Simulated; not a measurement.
A set of 12 reactions (ligand exchange), with CCSD(T)/CBS values in kJ/mol:

```
                                                               reaction      ΔE
             `COB(C)O[SiH3]` + `ClB[SeH]` → `[SiH3][Se]BCl` + `COB(C)O`    29.5
         `[OH][Al]([Cl])[SiH2]Cl` + H₂S → `S[SiH2]Cl` + `[OH][AlH][Cl]`   -57.9
                       `COB(C)O[SiH3]` + CH₃OH → `COB(C)OC` + `O[SiH3]`     0.6
                          `[OH][Mg][Cl]` + CH₃OH → `C[O][Mg][Cl]` + H₂O    -1.4
   `B[SiH]([SiH3])O[SiH3]` + `N=C=O` → `BN=C=O` + `[SiH3]O[SiH2][SiH3]`  -128.7
`NC(S)N[SiH3]` + `C=C[Si](N)(O)Cl` → `C=C[Si](N)(Cl)O[SiH3]` + `NC(N)S`   -58.8
                           `CN[SiH2]CCl` + HCl → `ClC[SiH2]Cl` + CH₃NH₂   -45.5
  `N[SiH](N)N[SiH3]` + `CN[SiH2]O` → `CN([SiH3])[SiH2]O` + `N[SiH](N)N`     2.9
                                  `CC(C)[Si]O` + H–F → `O[Si]F` + `CCC`  -207.8
     `[OH][Al]([Cl])[SiH2]Cl` + `NBO` → `NBO[SiH2]Cl` + `[OH][AlH][Cl]`  -102.8
    `[SiH3]OB(S)Cl` + `O=C([SiH3])S` → `O=C([SiH3])S[SiH3]` + `OB(S)Cl`    21.9
                     `CO[SiH](Cl)SC` + CH₃NH₂ → `CN[SiH](Cl)OC` + CH₃SH    -8.7
```

Calculated with an electronic-structure code (gas phase, PBE0-D4/def2-TZVP geometries, no zero-point term in ΔE). CCSD(T)/CBS is the MP2 limit (def2-TZVPP, def2-QZVPP) plus CCSD(T) − MP2 in def2-TZVPP, frozen cores. This one scheme is used for every species. DFT in def2-TZVPP. B3LYP here is the variant with VWN-RPA as its local correlation; programs differ in this. For Mg, Se outer-core shells are correlated without core-valence functions, which leaves a few kJ/mol of doubt a bond. Scalar relativity is left out up to krypton. One conformer a species, not always the lowest.

(1) Give the mean, mean absolute and largest difference (level minus CCSD(T)/CBS, kJ/mol) for: r2SCAN-D4, B3LYP-D4, ωB97X-V, ωB97M-V, B2PLYP, PBE, PBE0, HF/def2-TZVPP, MP2/def2-TZVPP, SCS-MP2/def2-TZVPP, CCSD/def2-TZVPP, HF/def2-QZVPP, SCS-MP2/def2-QZVPP, MP2/CBS(def2). (Best estimate.)

The largest T1 diagnostic in the set is 0.018, for `N=C=O` (customary mark 0.02).

CCSD(T)/CBS is a level of theory with its own doubt, and the functionals carry their triple-zeta basis error, so these figures describe this set and don't rank the functionals.

Answers

(1) Computed: 
```
             level  mean  mean absolute  largest
         r2SCAN-D4  -0.4            2.4     -7.7
          B3LYP-D4   0.4            3.4     -8.9
           ωB97X-V  -0.2            2.1     -9.6
           ωB97M-V  -1.7            3.1     -9.9
            B2PLYP  -2.1            4.6    -16.8
               PBE   2.0            7.9     25.4
              PBE0   0.8            5.5     17.6
     HF/def2-TZVPP  -5.5           14.2    -36.3
    MP2/def2-TZVPP  -2.0            2.8     -8.7
SCS-MP2/def2-TZVPP  -2.1            4.5    -10.5
   CCSD/def2-TZVPP   0.0            3.2     -6.4
     HF/def2-QZVPP  -5.9           15.1    -38.5
SCS-MP2/def2-QZVPP  -2.6            4.3    -11.0
     MP2/CBS(def2)  -2.6            3.6    -10.6
```

Wall times of runs on species here (2 to 15 atoms): PBE0-D4/def2-TZVPP single point (43 runs), 0.15 to 17 s each on 2 to 4 threads, plus one NVIDIA H100 GPU for 7 of the runs; r2SCAN-D4/def2-TZVPP single point (43 runs), 0.45 to 17 s each on 2 to 4 threads, plus one NVIDIA H100 GPU for 7 of the runs; wB97X-V/def2-TZVPP single point (43 runs), 0.4 to 18 s each on 2 to 4 threads, plus one NVIDIA H100 GPU for 7 of the runs; wB97M-V/def2-TZVPP single point (43 runs), 0.55 to 23 s each on 2 to 4 threads, plus one NVIDIA H100 GPU for 7 of the runs; CCSD(T)/def2-TZVPP single point (43 runs), 0.25 s to 17 min each on 2 to 4 threads, plus one NVIDIA H100 GPU for 7 of the runs; PBE0-D4/def2-TZVP vibrational analysis (31 runs), 0.8 s to 4.2 min each on 2 to 4 threads. They ran on various AMD EPYC, Arm Neoverse and Intel Xeon processors (where recorded). Some hosts and some GPUs were shared, and the program was a development build.
